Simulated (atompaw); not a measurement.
## hafnium (Hf): PAW (atompaw) pseudisation with PBE, scalar-relativistic reference atom.

atompaw 4.2.0.5 was run on this input:

```
Hf 72
GGA-PBE scalarrelativistic loggrid 2001 logderivrange -7 5 301
6 6 5 4 0 0
6 0 1
6 1 1
5 2 2
0 0 0
c
c
c
c
v
v
c
c
c
v
v
c
c
v
c
2
2.35 2.25 1.65 1.60
n
n
y
3.05
n
custom polynom vanderbiltortho sinc
bessel
1.30
2.35
1.40
2.35
1.80
2.35
PWSCFOUT
UPFDX 0.0125d0 UPFXMIN -7.d0 UPFZMESH 72.d0
END
```

Command:

```bash
atompaw < Hf.input > Hf.log
```

The program printed (summary file):

```
Completed calculations for Hf (AE)

 Exchange-correlation type: GGA, Perdew-Burke-Ernzerhof

 Radial integration grid is logarithmic
 r0 =   9.4764859E-05 h =   6.8230699E-03   n =      2001 rmax =   8.0000000E+01

 Scalar relativistic calculation

 AEatom converged in  85 iterations
   nz     =  72.00
   delta  =       6.005984657944E-16

 All Electron Orbital energies:
  n  l      occupancy      energy
  1  0      2.0000000E+00 -4.7987207E+03
  2  0      2.0000000E+00 -8.2075328E+02
  3  0      2.0000000E+00 -1.8709467E+02
  4  0      2.0000000E+00 -3.7779627E+01
  5  0      2.0000000E+00 -5.0337915E+00
  6  0      1.0000000E+00 -4.4111460E-01
  2  1      6.0000000E+00 -7.2062335E+02
  3  1      6.0000000E+00 -1.5718628E+02
  4  1      6.0000000E+00 -2.7969661E+01
  5  1      6.0000000E+00 -2.7224990E+00
  6  1      1.0000000E+00 -1.5158207E-01
  3  2      1.0000000E+01 -1.2181075E+02
  4  2      1.0000000E+01 -1.5297824E+01
  5  2      2.0000000E+00 -2.8505381E-01
  4  3      1.4000000E+01 -1.3450346E+00

 Total energy
   Total                    :   -30156.15298359120425

 ---
 Completed calculations for Hf (SC)

 Exchange-correlation type: GGA, Perdew-Burke-Ernzerhof

 Radial integration grid is logarithmic
 r0 =   9.4764859E-05 h =   6.8230699E-03   n =      2001 rmax =   8.0000000E+01

 Scalar relativistic calculation

 SCatom converged in   4 iterations
   nz     =  72.00
   delta  =       1.453923986907E-14

 Valence Electron Orbital energies:
  n  l      occupancy      energy
   5  0      2.0000000E+00 -5.0337915E+00
   6  0      1.0000000E+00 -4.4111459E-01
   5  1      6.0000000E+00 -2.7224990E+00
   6  1      1.0000000E+00 -1.5158207E-01
   5  2      2.0000000E+00 -2.8505381E-01

 Total energy
   Total                    :   -30156.15298361361783
   Valence                  :     -695.38336077484519

 PAW parameters:
       lmax =            2
         rc =    2.3501058710179126
        irc =         1484
   rc_shape =    2.2558351844578839
    rc_vloc =    1.6594181567710451
    rc_core =    1.6037581227859614
   Vloc: truncated form - Vps(r)=A.sin(qr)/r for r<rc
   Projector type: polynomial pseudization + Vanderbilt ortho.
   Sinc^2 compensation charge shape zeroed at   2.2558E+00

 Number of basis functions     6
 No.   n  nodes  l      Energy         Cp coeff         Occ
  1    5    4    0   -0.5033792E+01 -0.1196963E+01  0.2000000E+01
  2    6    5    0   -0.4411146E+00  0.1068685E+02  0.1000000E+01
  3    5    3    1   -0.2722499E+01  0.1481577E+00  0.6000000E+01
  4    6    4    1   -0.1515821E+00  0.4482324E+02  0.1000000E+01
  5    5    2    2   -0.2850538E+00  0.2412075E+01  0.2000000E+01
  6  999    3    2    0.3050000E+01  0.1732793E+01  0.0000000E+00

 Eigenvalues of overlap operator (in the basis of projectors):
    1        6.53292124E-01
    2        7.14623633E-01
    3        1.49660668E+00
    4        6.23404197E+01
    5        6.79677589E+01
    6        8.37190166E+02

 Orbital leakage outside PAW augmentation regions
   orb  is_core?  %out_of_sphere
   1 0    T           0.00
   2 0    T           0.00
   3 0    T           0.00
   4 0    T           0.00
   5 0    F           0.66
   6 0    F          81.84
   2 1    T          -0.00
   3 1    T           0.00
   4 1    T           0.00
   5 1    F           3.49
   6 1    F          95.42
   3 2    T           0.00
   4 2    T           0.00
   5 2    F          42.69
   4 3    T           0.33

 Summary of PAW energies
   Total valence energy     :   -695.38335614058451
   Smooth energy            :     18.39151085492299
   One center               :   -713.77486699550752
   Smooth kinetic           :     32.01168859698944
   Vloc energy              :     -2.62882931392603
   Smooth exch-corr         :    -17.90187770385836
   One-center xc            :   -597.14590063961475
```

The run took about 36 s on one core of a shared server CPU.
